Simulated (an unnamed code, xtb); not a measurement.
# Two isomers of CH5ClInSi

Structure I: `C[SiH2][In][Cl]`, a doublet. Structure II: `[SiH3][CH2][In][Cl]`, a doublet. Both are isolated molecules in the gas phase, relaxed with PBE0-D3(BJ)/def2-SVP; the shapes shown needn't be the lowest conformers.

I (Å):

```yaml
atoms:
  - { symbol: C, position_ang: [-0.5990, -0.1159, 0.3248] }
  - { symbol: Cl, position_ang: [4.3202, -1.0806, 3.2886] }
  - { symbol: In, position_ang: [2.5773, 0.2946, 2.3641] }
  - { symbol: Si, position_ang: [0.7599, -1.2049, 1.0397] }
  - { symbol: H, position_ang: [-1.3382, -0.7293, -0.2144] }
  - { symbol: H, position_ang: [-0.1838, 0.6194, -0.3807] }
  - { symbol: H, position_ang: [-1.1242, 0.4319, 1.1216] }
  - { symbol: H, position_ang: [1.4897, -1.9417, -0.0405] }
  - { symbol: H, position_ang: [0.2040, -2.1979, 2.0130] }
```

II (Å):

```yaml
atoms:
  - { symbol: C, position_ang: [0.4571, -0.5146, 1.8357] }
  - { symbol: Cl, position_ang: [3.8483, -2.3142, 2.1326] }
  - { symbol: In, position_ang: [2.6769, -0.2263, 1.9663] }
  - { symbol: Si, position_ang: [-0.1643, -0.4411, 0.0707] }
  - { symbol: H, position_ang: [0.0871, 0.9184, -0.5015] }
  - { symbol: H, position_ang: [-1.6327, -0.7202, -0.0130] }
  - { symbol: H, position_ang: [0.5549, -1.4431, -0.7753] }
  - { symbol: H, position_ang: [0.3210, -1.5042, 2.3014] }
  - { symbol: H, position_ang: [0.0091, 0.2653, 2.4705] }
```

Estimate which is lower in electronic energy at CCSD(T)/def2-SVP + ΔMP2/def2-TZVPP, and by roughly how much.

The CCSD(T)/def2-SVP + ΔMP2/def2-TZVPP calculation puts structure I lower, by 10.0 kcal/mol.

How the difference moves with the method:

| level | geometry | E(II) − E(I) (kcal/mol) | departure from the last row (kcal/mol) | job, with rough time for the two |
| --- | --- | --- | --- | --- |
| PBE0-D3(BJ)/def2-SVP | PBE0-D3(BJ)/def2-SVP | +13.7 | +3.7 | optimisation, 3.3 min |
| HF/def2-SVP | PBE0-D3(BJ)/def2-SVP | +11.2 | +1.2 | part of the CCSD(T) run |
| MP2/def2-SVP | PBE0-D3(BJ)/def2-SVP | +9.3 | −0.6 | part of the CCSD(T) run |
| CCSD(T)/def2-SVP | PBE0-D3(BJ)/def2-SVP | +10.4 | +0.4 | single point |
| CCSD(T)/def2-SVP + ΔMP2/def2-TZVPP | PBE0-D3(BJ)/def2-SVP | +10.0 |  | single point, 81 s |

As drawn, II has 1 C–In, 1 Si–H in place of 1 In–Si, 1 C–H.

The levels shown agree on the order. The largest departure from CCSD(T)/def2-SVP + ΔMP2/def2-TZVPP is that of PBE0-D3(BJ)/def2-SVP, 3.7 kcal/mol. Levels run at GFN2-xTB geometries aren't shown. The last row adds to CCSD(T) the change of the MP2 difference between the two basis sets, here −0.4 kcal/mol.

With harmonic frequencies from PBE0-D3(BJ)/def2-SVP (ideal gas, rigid rotor, one conformer each, 298.15 K, 1 atm): on the last row, ΔE + ΔZPE = +8.3 kcal/mol. A mode under 50 cm⁻¹ makes harmonic enthalpies and free energies unreliable, so none is given.

Open shells are spin-unrestricted. The correlated steps freeze 15 core orbitals; the filled d shell of In is correlated, in a basis made for valence electrons. Atoms past krypton carry core potentials in the def2 sets and no spin–orbit term is included. Codes used: unnamed code; the last row on 2 threads of Arm Neoverse V2 on a shared host.

Cost: 14 timed runs behind this (inputs of 9 atoms), on 2 threads of Arm Neoverse V2. The machines were shared, and the unnamed code was a development build.
